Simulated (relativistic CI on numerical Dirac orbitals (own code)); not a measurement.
## What each ingredient does to the levels of Md LXXVII

Base calculation: Dirac-Coulomb-Breit CI, KLI orbitals optimised for each configuration, model QED (radiative potential, 1s self-energy scaled to tabulated hydrogen-like ionisation energies), unscaled Slater integrals.

Configurations in the expansion (outside the closed core [Ne]): 3s2 3p6 3d7, 3s2 3p5 3d8, 3s2 3p4 3d9, 3s 3p6 3d8, 3p6 3d9, 3s 3p5 3d9, 3s2 3p6 3d6 4s, 3s2 3p6 3d6 4p, 3s2 3p4 3d8 4s, 3s2 3p6 3d6 4d, 3s2 3p5 3d7 4s, 3s2 3p6 3d6 4f, 3s2 3p4 3d8 4p, 3s2 3p4 3d8 4d, 3s2 3p5 3d7 4p, 3s2 3p6 3d5 4s2, 3s 3p5 3d8 4s, 3s2 3p6 3d5 4s 4p, 3s2 3p5 3d7 4d, 3s 3p5 3d8 4p, 3s2 3p5 3d7 4f, 3s2 3p6 3d5 4s 4d, 3s2 3p6 3d6 5s, 3s 3p6 3d7 4s, 3s2 3p5 3d6 4s2, 3s 3p5 3d8 4d, 3s2 3p6 3d6 5p, 3p6 3d8 4s, 3s2 3p6 3d6 5d, 3s 3p6 3d7 4p, 3s2 3p6 3d6 5f, 3p6 3d8 4p, 3s 3p6 3d6 4s2, 3s2 3p5 3d7 5s. Levels of other configurations are missing.

The lowest level and the first level of each name with at least 55 % of one term (blank where a level has no safe partner in the second run):

```
               Level  Base (eV)  Shift (eV)
  3s2 3p6 3d7 4F_9/2       0.00        0.00
  3s2 3p6 3d7 4F_7/2     297.09       -0.65
 3s2 3p6 3d7 2H_11/2     316.52       -0.65
  3s2 3p6 3d7 2F_7/2     330.29       -0.65
  3s2 3p6 3d7 2F_5/2     335.75       -0.65
  3s2 3p6 3d7 2D_3/2     365.69       -0.64
  3s2 3p6 3d7 4F_5/2     603.79       -1.31
3s2 3p5 3d8 4G°_11/2     821.43       +2.91
 3s2 3p5 3d8 4F°_9/2     849.22       +2.92
 3s2 3p5 3d8 2P°_1/2     869.02       +2.92
 3s2 3p5 3d8 2P°_3/2     892.19       +2.93
 3s2 3p5 3d8 4G°_9/2    1129.35       +2.26
3s2 3p5 3d8 2H°_11/2    1157.83       +2.27
 3s2 3p5 3d8 2G°_9/2    1188.79       +2.27
 3s2 3p5 3d8 2F°_5/2    1208.65       +2.28
 3s2 3p5 3d8 4D°_1/2    1470.04       +1.62
  3s2 3p4 3d9 4F_9/2    1697.26       +5.65
  3s2 3p4 3d9 2P_1/2    1712.72       +5.65
  3s2 3p4 3d9 2D_5/2    1741.19       +5.65
  3s2 3p4 3d9 4P_1/2    2030.88       +5.02
  3s2 3p4 3d9 2D_3/2    2062.75       +5.02
```

At this charge energies of transitions that change n are usually good to better than 1 %, and those within a shell (Δn = 0) to a few per cent.

Problem. One thing was changed in a second run, which moved the levels as shown. Which?
A. QED terms removed
B. configuration mixing switched off
C. Breit term removed

Solution. A. QED terms removed. QED shifts follow the density of s (and p1/2) electrons at the nucleus, so configurations move by their count of such electrons; where none moves, the smaller shifts of p3/2 electrons and of j = l + 1/2 against j = l − 1/2 set the pattern.

LS names give the leading component of a level, which can be under half, so a name can repeat, a term be missing and a line seem to break the LS rules.

Cost: of two timed runs behind this, the shorter needed 11 s of wall time and the longer 14 s, on one thread (processor not recorded).
